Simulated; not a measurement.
Results of a calculation; reference values are marked as such.
Ionisation ladder of gold, from Au LXVII to Au LXXIX. Each ion is in the ground configuration listed by NIST, and IE = E(next ion) - E(this ion), with E = 0 for the bare nucleus. Level of theory: non-relativistic Kohn-Sham, LDA (Slater exchange, Perdew-Wang correlation), spin-unpolarised, spherical densities, point nucleus; relativity is left out, which matters for an element this heavy (a radial shooting solver on a logarithmic mesh with Libxc functionals).

| species | configuration | E (hartree) | IE, Delta-SCF (eV) | -e(HOMO) (eV) | HOMO | IE, NIST (eV) | kind | error (eV) |
|---|---|---|---|---|---|---|---|---|
| Au LXVII | [Ne] 3s2 3p1 | -12620.0121 | 7264.9 | 7199.5 | 3p | 7910 | theory | -645.1 |
| Au LXVIII | [Ne] 3s2 | -12353.0331 | 7529.5 | 7469.4 | 3s | 8210 | theory | -680.5 |
| Au LXIX | [Ne] 3s1 | -12076.3287 | 7645.3 | 7589.0 | 3s | 8360 | theory | -714.7 |
| Au LXX | [Ne] | -11795.3687 | 17827.2 | 17652.4 | 2p | 18040 | theory | -212.8 |
| Au LXXI | [He] 2s2 2p5 | -11140.2308 | 18177.9 | 18002.3 | 2p | 18400 | theory | -222.1 |
| Au LXXII | [He] 2s2 2p4 | -10472.2036 | 18530.0 | 18353.8 | 2p | 18790 | theory | -260.0 |
| Au LXXIII | [He] 2s2 2p3 | -9791.2388 | 18882.9 | 18706.3 | 2p | 19150 | theory | -267.1 |
| Au LXXIV | [He] 2s2 2p2 | -9097.3067 | 19235.7 | 19059.4 | 2p | 21470 | theory | -2234.3 |
| Au LXXV | [He] 2s2 2p1 | -8390.4086 | 19586.9 | 19411.7 | 2p | 21920 | theory | -2333.1 |
| Au LXXVI | [He] 2s2 | -7670.6032 | 20077 | 19934.0 | 2s | 22500 | theory | -2423.3 |
| Au LXXVII | [He] 2s1 | -6932.7971 | 20347 | 20217 | 2s | 22868.1 | theory | -2521.5 |
| Au LXXVIII | [He] | -6185.0737 | 83601 | 83007 | 1s | 91515.8 | theory | -7914.4 |
| Au LXXIX | 1s1 | -3112.7808 | 84703 | 84185 | 1s | 93254.6 | theory | -8551.5 |

Reference values: NIST Atomic Spectra Database (exp. = measured, semi-emp. = semi-empirical, theory = theoretical value adopted there). The ionisation energy per charge of the ion left behind rises most, in proportion, at Au LXXVIII ([He]), from 264.24 to 1071.8 eV. Relativity is left out here, which matters for elements this heavy. Spin polarisation and multiplet splitting are left out, so open shells lie too high by an amount that depends on their filling.

Beside tabulated values, note that spin-unpolarised runs miss the spin-polarisation part of the exchange energy of open shells.

Time and hardware: 13 timed runs behind this took 0.02 to 0.05 s of wall time each (median 0.03 s), on one thread (processor not recorded).
